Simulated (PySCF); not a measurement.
Lowest empty level (eV) of eight silicon and germanium compounds: PBE beside r2SCAN, computed with PySCF for isolated molecules in the bases named; differences from unrounded values. The eight are the first of their class met in an unordered collection, after screening for sound electronic states; none was chosen by its value. Each molecule has one DFT geometry for both levels.

```tsv
molecule	basis	r2SCAN	PBE	difference
silyloxysilylformaldehyde (CH₆O₂Si₂), SMILES O=C[SiH2]O[SiH3]	def2-TZVP	-2.73	-2.92	-0.19
C2H11NSi3, SMILES [SiH2]1CC[SiH2]N1[SiH3]	def2-TZVP	-0.58	-0.91	-0.33
C₃H₇FSi₂, SMILES C#C[SiH2][C@H](F)[SiH3]	def2-TZVP	-1.23	-1.44	-0.21
Si(Me)2(OH)2 (C2H8O2Si), SMILES [Si](O)(O)(C)C	def2-TZVP	0.44	-0.29	-0.73
CH10N2Si3, SMILES C1N[Si@@]([SiH3])([SiH2]1)N	def2-TZVP	-0.74	(withheld)	(withheld)
GeH6O2Si, SMILES [OH][GeH2][O][SiH3]	def2-TZVP	-0.49	(withheld)	(withheld)
C3H8OSi, SMILES OC1([SiH3])CC1	def2-TZVP	0.20	-0.29	-0.49
C₃H₇NSi, SMILES [SiH3]N1C=CC1	def2-TZVP	-0.25	(withheld)	(withheld)
```

Q: What belongs in the gaps? (Estimate from the structure and the level; the computed values follow.)

A: 
- C₃H₇NSi, SMILES [SiH3]N1C=CC1, PBE: -0.48
- C₃H₇NSi, SMILES [SiH3]N1C=CC1, difference: -0.23
- CH10N2Si3, SMILES C1N[Si@@]([SiH3])([SiH2]1)N, PBE: -0.98
- CH10N2Si3, SMILES C1N[Si@@]([SiH3])([SiH2]1)N, difference: -0.24
- GeH6O2Si, SMILES [OH][GeH2][O][SiH3], PBE: -0.89
- GeH6O2Si, SMILES [OH][GeH2][O][SiH3], difference: -0.40

PBE lies below r2SCAN in 8 and above it in 0 of the eight; the mean signed difference is -0.35 and the largest -0.73 eV.
